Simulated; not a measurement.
The numbers below are computed, except where a source is named.
All-electron atom: Cr in [Ar] 3d3 4s1 4f2 (not the ground configuration).

Code: a radial shooting solver on a logarithmic mesh with Libxc functionals. Model: scalar-relativistic Kohn-Sham, PBE, spin-polarised, spherical densities, point nucleus; open shells are filled with parallel spins first.

Energy parts (Ry):
part                       energy
total                 -2099.55206
kinetic                2120.97572
electron-nucleus      -4976.31533
Hartree                 851.83832
exchange-correlation    -96.05077

Orbitals (lengths in bohr, moments of r in powers of bohr; <r^-3> diverges for s and p1/2):
orbital  occ.  eigenvalue (Ry)   <1/r>    <r^-3>      <r>
1s up       1        -433.8459   23.88         -  0.06356
1s down     1        -433.8428   23.88         -  0.06356
2s up       1        -50.76802   5.048         -   0.2933
2s down     1        -50.66817   5.055         -   0.2929
2p up       3        -42.92548   4.948     361.2   0.2601
2p down     3        -42.84838   4.954     362.2   0.2597
3s up       1         -7.13283   1.589         -   0.8886
3s down     1         -6.87126   1.585         -   0.8900
3p up       3         -5.00547   1.459     45.03   0.9403
3p down     3         -4.74662   1.455     44.65   0.9427
3d up       3         -1.74292   1.149     3.860    1.131
3d down     0         -1.48907   1.140     3.806    1.145
4s up       1         -1.14275  0.5155         -    2.558
4p up       0         -0.72474  0.4344     4.616    3.017
4d up       0         -0.22789  0.2608    0.2515    5.145
4f up       2         -0.05043  0.1125  0.002481    10.16
5s up       0         -0.26598  0.1964         -    6.561

The highest occupied level is 4f up at -0.686 eV. The configuration is held as typed, so some empty levels lie below it. Summed over all electrons, <r^2> = 252.8 bohr^2, which gives a Langevin (diamagnetic) susceptibility term of -200 x 10^-6 cm^3/mol.

The run behind this took 0.22 s on one thread (processor not recorded).
